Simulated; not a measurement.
Exchange energies: the exact (Fock) value of the Kohn-Sham orbitals and density-functional approximations, as 100 (|E| - |E exact|)/|E exact|, negative where the magnitude is too small. Species: Pm51+ [Ne]; Cm+ [Rn] 5f7 7s2; Ir4+ [Xe] 4f14 5d5; Mc [Rn] 5f14 6d10 7s2 7p3; Cs [Xe] 6s1. Method: non-relativistic Kohn-Sham, exchange-only LDA, spin-polarised, spherical densities, point nucleus; computed with a radial shooting solver on a logarithmic mesh with Libxc functionals. Every spin shell is full or empty, so the densities are truly spherical. Functionals are evaluated on that one density, not self-consistently.

functional,Pm51+,Cm+,Ir4+,Mc,Cs
exact (hartree),-101.378,-462.002,-322.494,-620.246,-183.890
LDA,-8.10,-3.50,-3.83,-3.25,-4.68
B88,-0.38,+0.06,+0.12,+0.01,+0.02
PBE,-1.05,-0.33,-0.30,-0.36,-0.43
PBEsol,-3.79,-1.66,-1.78,-1.58,-2.20
revPBE,-0.57,-0.25,-0.21,-0.30,-0.30
PW91,-0.63,+0.05,+0.09,0.00,-0.01
PW86,-0.22,-0.44,-0.33,-0.53,-0.24
WC,-1.96,-0.57,-0.59,-0.56,-0.83
B86b,-0.44,-0.01,+0.05,-0.06,-0.02
APBE,0.00,+0.22,+0.30,+0.14,+0.29
TPSS,-0.21,-0.47,-0.37,-0.53,-0.33
SCAN,+0.25,+0.01,+0.10,-0.08,+0.14
MS2,-0.37,-0.67,-0.62,-0.71,-0.62
Tao-Mo,-0.75,-0.82,-0.79,-0.85,-0.83
TASK,-2.09,-1.71,-1.80,-1.61,-2.21

Cost: 5 timed runs behind this needed 0.12 to 0.56 s of wall time each (median 0.4 s), on one thread (processor not recorded).
